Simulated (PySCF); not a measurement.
PySCF was given this input:
```python
from pyscf import gto, scf, mcscf
import numpy

mol = gto.M(
    atom='''
C    -2.59448640    0.62910880    0.28989272
C    -1.45421486    0.84933525   -0.35102424
Si    0.19524280    0.12021878    0.14080785
F     0.08451162   -0.59646221    1.56669221
F     1.24880108    1.28061080    0.46766327
Cl    1.01143233   -1.13399652   -1.16627567
H    -2.64340193   -0.00355509    1.16062393
H    -3.52329432    1.07640349   -0.02620059
H    -1.46865961    1.49402805   -1.22145699
''',
    basis='6-31g',
    verbose=3,
)

mf = scf.RHF(mol)
mf.kernel()
mc = mcscf.CASSCF(mf, 5, 6)
mc.fix_spin_(ss=0.0)
mc = mc.newton()
mc.kernel()
occ = numpy.linalg.eigvalsh(mc.fcisolver.make_rdm1(mc.ci, mc.ncas, mc.nelecas))[::-1]
ss = mc.fcisolver.spin_square(mc.ci, mc.ncas, mc.nelecas)[0]
print('natural occupations', occ.round(4), ' <S^2>', round(ss, 4))
```

**Question.** What total energy does CASSCF(6,5)/6-31G run with PySCF give?

**Answer.** -1024.7905 Eh

**Question.** Predict the SCF-reference Mulliken (on the basis functions themselves) charges in atom order from CASSCF(6,5)/6-31G.

**Answer.** C1 -0.25, C2 -0.62, Si3 1.69, F4 -0.57, F5 -0.56, Cl6 -0.32, H7 0.21, H8 0.20, H9 0.22

**Question.** What is the computed number of basis functions (CASSCF(6,5)/6-31G)?

**Answer.** 68

**Question.** What is the computed nuclear repulsion energy (CASSCF(6,5)/6-31G)?

**Answer.** 373.7905 Eh
